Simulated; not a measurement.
All-electron atom: Hg+ in [Xe] 4f14 5d10 6s1. All-electron calculation, scalar-relativistic Kohn-Sham, PBEsol, spin-unpolarised, spherical densities, finite nucleus; Fermi nuclear charge, rms radius 5.4648 fm. Program: a radial shooting solver on a logarithmic mesh with Libxc functionals.

Local quantities along the radius. ELF = 1/(1 + alpha^2) is the electron localisation function; alpha = (tau - tau_W)/tau_unif compares the Pauli kinetic energy density with that of the uniform gas; -r V(r) is the screened charge that the Kohn-Sham potential presents (atomic units); 4 pi r^2 rho is in e/bohr; r v_xc is r times the local exchange-correlation potential (hartree bohr). tau is taken from the large components.

r (bohr)    ELF    alpha  -r V(r)  4 pi r^2 rho   r v_xc
0.001858  0.999  0.02856    79.06         26.21  -0.1784
0.002538  0.999  0.03453    78.70         38.97  -0.2182
0.003468  0.998  0.04475    78.21         55.65  -0.2662
0.004737  0.996  0.06338    77.56         75.24  -0.3213
0.006472  0.990   0.1006    76.69         94.58  -0.3801
0.008842  0.968   0.1832    75.55         108.2  -0.4367
0.01208   0.871   0.3847    74.08         110.7  -0.4828
0.0165    0.581   0.8492    72.18         103.3  -0.5136
0.02254   0.340    1.392    69.77         98.83  -0.5461
0.0308    0.441    1.125    66.79         114.1  -0.6437
0.04174   0.692   0.6676    63.24         142.1  -0.7874
0.05702   0.712   0.6364    58.85         148.1  -0.8848
0.0779    0.425    1.163    53.67         123.6  -0.8997
0.1064    0.422    1.171    47.80         122.9   -1.000
0.1454    0.704   0.6491    41.35         140.2   -1.197
0.1986    0.522   0.9565    34.50         103.8   -1.182
0.2714    0.318    1.466    27.51         77.92   -1.174
0.3707    0.693   0.6662    20.78         92.22   -1.435
0.5065    0.603   0.8119    14.90         62.98   -1.400
0.6919    0.315    1.476    10.28         30.11   -1.192
0.9453    0.586   0.8410    6.842         21.84   -1.244
1.291     0.622   0.7789    4.351         13.78   -1.204
1.75      0.421    1.174    2.863         6.192   -1.036
2.391     0.259    1.692    2.062         2.139  -0.8280
3.267     0.136    2.525    1.612        0.5225  -0.5686
4.463     0.040    4.898    1.392       0.07173  -0.3877
6.097     0.004    14.95    1.215      0.004151  -0.2148

On this mesh the ELF has minima near r = 0.023, 0.091, 0.23, 0.69 bohr, which separate the shells, and maxima near 0.049 (0.74), 0.15 (0.70), 0.43 (0.71), 1.1 (0.66).

Self-consistent cycle (total energy in hartree, residual of the potential): 1: -19597.87162, 1e+01; 2: -19610.21209, 6e+00; 3: -19612.28426, 9e-01; 4: -19612.13803, 8e-01; 5: -19612.21562, 2e-02; 6: -19612.22138, 1e-02; 7: -19612.22144, 4e-03; 8: -19612.22146, 2e-03; 9: -19612.22147, 1e-04; 10: -19612.22147, 7e-05; 11: -19612.22147, 6e-06; 12: -19612.22147, 7e-07; 13: -19612.22147, 2e-08; 14: -19612.22147, 1e-09.

Run time: the calculation behind this took 0.15 s of wall time on one thread (processor not recorded).
